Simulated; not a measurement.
`O[SiH2]OC[SiH3]` + `F/C=C(\F)Br` → `F/C(Br)=C\[SiH3]` + `O[SiH2]OCF`  (formal exchange of groups at the Si–C bond)

Isolated molecules relaxed with PBE0-D4/def2-TZVP; ΔE leaves out vibrations. CBS: MP2 limit from def2 TZ/QZ plus the TZ coupled-cluster correction, frozen cores. Double bonds are as drawn, so ΔE can hold a change between cis and trans. Functionals use def2-TZVPP. B3LYP here is the variant with VWN-RPA as its local correlation; programs differ in this. For Br outer-core shells are correlated without core-valence functions, which leaves a few kJ/mol of doubt a bond. Scalar relativity is left out up to krypton. Each species was taken in one conformer, which may not be the lowest.

`O[SiH2]OC[SiH3]`:

Cartesian coordinates in Å:
```
O 2.512 0.315 -1.897
Si 1.513 0.649 -0.647
O 0.250 -0.396 -0.664
C -1.065 -0.108 -0.213
Si -1.346 -0.791 1.530
H 2.138 0.308 -2.779
H 0.937 2.023 -0.723
H 2.356 0.490 0.559
H -1.265 0.972 -0.230
H -1.772 -0.567 -0.912
H -2.738 -0.486 1.962
H -1.133 -2.260 1.543
H -0.388 -0.149 2.469
```

`F/C=C(\F)Br`:

```xyz
6

F     1.226    1.185   -0.701
C     0.080    0.689   -0.245
C     0.000   -0.561    0.183
F     1.035   -1.380    0.184
Br   -1.582   -1.302    0.830
H    -0.758    1.370   -0.252
```

`F/C(Br)=C\[SiH3]`:

```xyz
9

F     1.090   -1.711    0.019
C     1.150   -0.558    0.672
Br    2.583   -0.537    1.882
C     0.290    0.422    0.462
Si   -1.101    0.283   -0.773
H     0.426    1.324    1.045
H    -1.984   -0.864   -0.445
H    -0.569    0.100   -2.148
H    -1.884    1.542   -0.714
```

`O[SiH2]OCF`:

Z-matrix (Å, degrees):
```
Si
O 1 1.653
O 1 1.640 2 111.8
H 1 1.475 2 111.6 3 -117.3
H 1 1.480 2 103.2 3 120.7
C 2 1.373 1 125.6 3 56.3
H 3 0.958 1 118.2 2 71.4
F 6 1.376 2 110.5 1 68.0
H 6 1.092 2 108.5 1 -174.3
H 6 1.096 2 111.9 1 -51.0
```

```csv
level,ΔE (kJ/mol),difference from CCSD(T)/CBS
PBE-D4,-80.1,8.8
r2SCAN-D4,-88.7,0.2
PBE0-D4,-84.0,4.9
B2PLYP,-90.1,-1.2
PBE,-80.8,8.1
B3LYP,-85.0,3.9
HF/def2-TZVPP,-96.0,-7.1
MP2/def2-TZVPP,-97.2,-8.3
SCS-MP2/def2-TZVPP,-94.4,-5.5
HF/CBS(def2),-94.4,-5.5
CCSD(T)/CBS,-88.9,0
```

Largest T1 diagnostic among the species: 0.012.

From PBE to PBE0 (25 % exact exchange), in def2-TZVPP and without D4, ΔE moves by −3.9 kJ/mol.

CCSD(T)/CBS has its own doubt, a few kJ/mol and more with outer-core shells, so smaller differences from it don't rank the levels.

Wall times of runs on species here (6 to 13 atoms): PBE-D4/def2-TZVPP single point (4 runs), 1.7 to 4.7 s each on 2 to 4 threads; PBE0-D4/def2-TZVPP single point (4 runs), 2.3 to 6.5 s each on 2 to 4 threads; r2SCAN-D4/def2-TZVPP single point (4 runs), 2.8 to 11 s each on 2 to 4 threads; PBE0-D4/def2-TZVP relaxation (4 runs), 22 s to 2.8 min each on 2 to 4 threads; PBE0-D4/def2-TZVP vibrational analysis, 2.6 min on 4 threads; CCSD(T)/def2-TZVPP single point (4 runs), 1.8 to 4.2 min each on 2 to 4 threads. They ran on various Arm Neoverse and Intel Xeon processors (where recorded). Some hosts were shared with other jobs. The program was a development build.
